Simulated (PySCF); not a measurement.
# Bh⁷⁰⁺: ionisation energy

Bh⁷⁰⁺ [Kr] 4d1 (2D) → Bh⁷¹⁺ [Kr] (1S), as a difference of total energies. Computed with PySCF 2.14 in an uncontracted even-tempered set (17 s from 12 bohr⁻², ratio 2.5; 14 p from 16 bohr⁻², ratio 2.5; 8 d from 16 bohr⁻², ratio 2.5; 4 f from 66 bohr⁻², ratio 2.7; 3 g from 98 bohr⁻², ratio 2.7), with the spin-free X2C one-electron Hamiltonian (Gaussian nucleus). Correlated levels: outer shells: [Ar] 3d10 frozen; virtual orbitals above 40 to 60 times the deepest correlated orbital energy dropped. The calculations carry no spin-orbit coupling.

```json
{"method": "UHF", "ionisation energy (eV)": "5095.4"}
{"method": "LDA", "ionisation energy (eV)": "5098.8"}
{"method": "PBE", "ionisation energy (eV)": "5099.3"}
{"method": "PBE0", "ionisation energy (eV)": "5098.8"}
{"method": "r2SCAN", "ionisation energy (eV)": "5097.9"}
{"method": "BP86", "ionisation energy (eV)": "5099.7"}
{"method": "r2SCANh", "ionisation energy (eV)": "5097.8"}
{"method": "MP2 (outer shells)", "ionisation energy (eV)": "5095.2"}
{"method": "SCS-MP2 (outer shells)", "ionisation energy (eV)": "5095.2"}
```

A first-order spin-orbit estimate (lowest level to lowest level, LS coupling) adds 76.894 eV.

Breit and QED terms and the two-electron picture change are absent.

First order in ζ underestimates the shift of j = l − 1/2 levels at high Z.

For comparison: 5170 ± 60 eV (theoretical estimate listed by NIST; NIST Atomic Spectra Database, ionization energies).
